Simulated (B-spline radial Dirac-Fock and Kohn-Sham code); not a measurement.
## Np 6p3/2: cross section and angular parameters

System: neutral neptunium, [Rn] 5f4 6d1 7s2; threshold 24.65 eV (orbital energy of the model). Calculated with a radial B-spline solver, using Dirac-Hartree-Slater photoionisation with a Latter tail; cross sections with all multipoles, angular parameters from the dipole term and its interference with E2.

Input file task.json (cfg lists n, l and occupation; rrms is the nuclear radius in fm):

```json
{"items": [{
  "Z": 93,
  "q": 0,
  "cfg": [[1, 0, 2], [2, 0, 2], [2, 1, 6], [3, 0, 2], [3, 1, 6], [3, 2, 10], [4, 0, 2], [4, 1, 6], [4, 2, 10], [4, 3, 14], [5, 0, 2], [5, 1, 6], [5, 2, 10], [5, 3, 4], [6, 0, 2], [6, 1, 6], [6, 2, 1], [7, 0, 2]],
  "A": 237,
  "rrms": 5.7436,
  "do": "xps",
  "hv": [65.2, 74.8, 94.4, 100, 113.0, 139.0, 150, 158.0, 210.0, 239.0, 256.0, 300, 371.0, 400, 439.0, 472.0, 600, 659.0, 668.0, 699.0, 700.0, 722.0, 1380.0, 1810.0, 2000, 2984.4, 3360.0, 3870.0, 5980.0, 15000],
  "edges": {"K": 118669.0, "L1": 22427.0, "L2": 21600.0, "L3": 17610.0, "M1": 5739.0, "M2": 5366.0, "M3": 4435.0, "M4": 3849.0, "M5": 3664.0, "N1": 1501.0, "N2": 1328.0, "N3": 1085.0, "N4": 816.0, "N5": 771.0, "N6": 414.0, "N7": 403.0, "O1": 338.0, "O2": 274.0, "O3": 206.0, "O4": 109.0, "O5": 101.0}
}]}
```

Run with: `python xray2_run.py task.json out`

| hν (eV) | σ (kb) | β | γ | δ |
| --- | --- | --- | --- | --- |
| 65.2 | 737 | 1.331 | 0.287 | -0.022 |
| 74.8 | 504 | 1.011 | 0.317 | -0.026 |
| 94.4 | 287 | 0.432 | 0.286 | -0.026 |
| 100 | 254 | 0.299 | 0.265 | -0.024 |
| 113 | 198 | 0.054 | 0.205 | -0.018 |
| 139 | 137 | -0.217 | 0.086 | -0.001 |
| 150 | 121 | -0.268 | 0.044 | 0.005 |
| 158 | 112 | -0.288 | 0.019 | 0.010 |
| 210 | 75.6 | -0.228 | -0.065 | 0.031 |
| 239 | ? | ? | ? | ? |
| 256 | 58.5 | -0.076 | -0.064 | 0.040 |
| 300 | 48.0 | 0.073 | -0.034 | 0.044 |
| 371 | 37.0 | 0.288 | 0.033 | 0.045 |
| 400 | 33.7 | 0.364 | 0.062 | 0.044 |
| 439 | 29.9 | 0.457 | 0.099 | 0.042 |
| 472 | 27.3 | 0.528 | 0.128 | 0.040 |
| 600 | 19.9 | 0.747 | 0.222 | 0.032 |
| 659 | 17.6 | 0.826 | 0.253 | 0.028 |
| 668 | 17.2 | 0.837 | 0.258 | 0.027 |
| 699 | 16.2 | 0.873 | 0.271 | 0.025 |
| 700 | 16.2 | 0.874 | 0.271 | 0.025 |
| 722 | 15.5 | 0.899 | 0.280 | 0.024 |
| 1380 | 5.95 | 1.314 | 0.311 | 0.000 |
| 1810 | 3.85 | 1.440 | 0.239 | -0.005 |
| 2000 | 3.27 | 1.480 | 0.204 | -0.006 |
| 2984.4 | 1.65 | 1.613 | 0.051 | -0.005 |
| 3360 | 1.33 | 1.645 | 0.011 | -0.003 |
| 3870 | 1.02 | 1.677 | -0.027 | 0.000 |
| 5980 | 0.439 | 1.749 | -0.025 | 0.011 |
| 15000 | 0.0578 | 1.771 | 0.851 | 0.037 |

Q: Give the values at 239 eV.

A: σ = 63.8 kb, β = -0.135, γ = -0.069, δ = 0.038.
